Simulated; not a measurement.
Basis sets compared for Ti(OH)(NMe2)3 (C6H19N3OTi). The state is a singlet with charge 0. Geometry PBE-D4/def2-SVP. The program on 2 threads of AMD EPYC 7R13 on a shared host and a share (18 GiB) of an NVIDIA H100 80GB HBM3; times are rough, and most runs start from earlier orbitals.

```xyz
30

Ti   -0.541   -0.501    0.008
O    -1.838   -1.795    0.001
H    -1.958   -2.589   -0.547
N     0.503   -0.541    1.611
C    -0.123   -0.967    2.845
C     1.901   -0.205    1.746
H     0.395   -1.849    3.297
H    -1.178   -1.261    2.666
H    -0.121   -0.160    3.620
H     2.327    0.077    0.763
H     2.062    0.655    2.445
H     2.503   -1.057    2.151
N    -1.290    1.243   -0.174
C    -2.483    1.404   -0.979
C    -0.845    2.456    0.472
H    -3.334    1.827   -0.388
H    -2.815    0.425   -1.381
H    -2.316    2.092   -1.845
H     0.045    2.256    1.100
H    -0.572    3.247   -0.270
H    -1.636    2.895    1.130
N     0.692   -0.658   -1.435
C     1.344   -1.948   -1.521
C     1.087    0.279   -2.457
H     1.134   -2.469   -2.489
H     0.998   -2.618   -0.703
H     2.456   -1.869   -1.428
H     0.542    1.235   -2.329
H     2.184    0.501   -2.421
H     0.877   -0.104   -3.488
```

Single mean-field runs in def2-TZVP are fitted with def2-universal-jkfit.

Binding counts from free atoms (Ti triplet, O triplet, H doublet, N quartet, C triplet) in the same basis, without a counterpoise term.

| level | functions | energy (Eh) | HOMO (eV) | LUMO (eV) | binding per atom (eV) | wall time |
| --- | --- | --- | --- | --- | --- | --- |
| PBE-D4/def2-SVP | 266 | -1327.8881 | -4.46 | -1.30 | 4.17 | 5 s |
| PBE0-D4/def2-SVP | 266 | -1327.9386 | -5.72 | -0.43 | 4.06 | 8 s |

Estimate the rows for PBE-D4/def2-TZVP, PBE0-D4/def2-TZVP.


```
            level  functions  energy (Eh)  HOMO (eV)  LUMO (eV)  binding per atom (eV)  wall time
 PBE-D4/def2-TZVP        469   -1328.5320      -4.64      -1.50                      –      4.2 s
PBE0-D4/def2-TZVP        469   -1328.5717      -5.85      -0.54                   4.02        6 s
```
